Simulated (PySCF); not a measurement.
Point groups of optimised structures. Theory: PBE0/pcSseg-1 in PySCF (dipole) on a GFN2-xTB geometry, gas phase. The symmetry is that of the one conformer found, every atom within 0.08 Å of its image; none is proved a minimum here.

(1) What symmetry has `[CH3:1][Si:2]1([O:3][CH:4]=[O:5])[CH2:6][SiH2:7][CH2:8]1` with C1–Si2–O3–C4 179°, Si2–O3–C4–O5 0°, C1–Si2–C6–Si7 136°, Si2–C6–Si7–C8 -8°, C6–Si7–C8–Si2 8°, C1–Si2–C8–Si7 -135°?

(2) `[CH2:1]=[C:2]([CH3:3])[Si@@H:4]([Cl:5])[CH2:6][CH2:7][CH3:8]` with C1–C2–Si4–Cl5 123°, C2–Si4–C6–C7 56°, Si4–C6–C7–C8 -178°: symmetry, top, dipole?

(3) Point group, rotor type and polarity of `[Cl:1][CH:2]([Cl:3])[Cl:4]`?

(4) What symmetry has `[CH3:1][O:2][C:3](=[O:4])[C:5]#[C:6][c:7]1[cH:8][cH:9][cH:10][cH:11][cH:12]1` with C1–O2–C3–O4 0°, H–C1–O2–C3 60° (nearest H)?

Results:

(1) Cs; asymmetric top; symmetry number 1; 2 operations, which sort the 18 atoms into 14 sets; dipole 2.27 D, in the ab plane, which is the mirror; A, B, C = 1698, 1467, 969.7 MHz; heavy atoms equivalent by symmetry: C6/C8.

(2) C1; asymmetric top; symmetry number 1; this conformer is chiral (no improper operation); dipole 2.08 D; A, B, C = 1497, 915.4, 677.1 MHz.

(3) C3v; oblate symmetric top; symmetry number 3; 6 operations, which sort the 5 atoms into 3 sets; dipole 1.24 D, along the axis; A, B, C = 3297, 3296, 1716 MHz; heavy atoms equivalent by symmetry: Cl1/Cl3/Cl4.

(4) Cs; near-prolate asymmetric top; symmetry number 1; 2 operations, which sort the 20 atoms into 19 sets; dipole 2.62 D, in the ab plane, which is the mirror.

Run times: 4 timed runs behind this (PBE0/pcSseg-1 NMR shielding; inputs of 5 to 21 atoms) needed 3.9 s to 2.1 min of wall time each, on one thread of various AMD EPYC, Arm Neoverse and Intel Xeon processors (where recorded). Some hosts were shared with other jobs.
